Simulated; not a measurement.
A made-up structure of C₂H₃AlB, doublet:

```csv
atom,x (Å),y (Å),z (Å)
Al1,-1.0887,0.9375,-0.2310
C2,0.1158,-0.2321,0.7016
C3,0.8374,-0.9823,1.5130
B4,1.2799,-1.0738,0.1265
H5,-0.6401,2.4374,-0.4341
H6,-2.3966,0.3017,-0.8450
H7,-0.3000,0.6595,1.0962
```

It is relaxed with PBE-D4/def2-SVP and then PBE0-D4/def2-TZVP. Atoms count as bonded within 1.22 times the sum of their covalent radii (H–H: 0.88 Å). The end point is not checked to be a true minimum.

Question: Does its bonding change? (Judge from chemistry; the calculation decides.)

Answer: Computed: Yes. Formed: Al1–B4; broken: Al1–C2, Al1–H7.

Where it ends: The first stage lowers the energy by 3.38 eV in 17 steps. It ends as C₂H₃AlB ([AlH2][B]1[C][CH]1):
```
7
angstrom
Al -0.9746 0.9743 -1.0442
C 0.3416 -0.3999 1.8651
C 1.0910 -1.0262 0.9978
B 0.1065 -0.0948 0.3812
H -0.4758 2.4067 -1.5132
H -2.3190 0.3750 -1.6389
H 0.0378 -0.1871 2.8792
```

Labels in which every atom is bracketed show which atoms are joined, not bond orders.

For scale, one of the runs: PBE0-D4/def2-TZVP relaxation, 148 basis functions, launched by `dft run in.yaml --threads 2 --pin off --events-out ev --progress --plain --max-ram 4352MiB`. Hardware: 2 CPU threads of an Arm Neoverse V1, shared host. Wall time about 31 s.
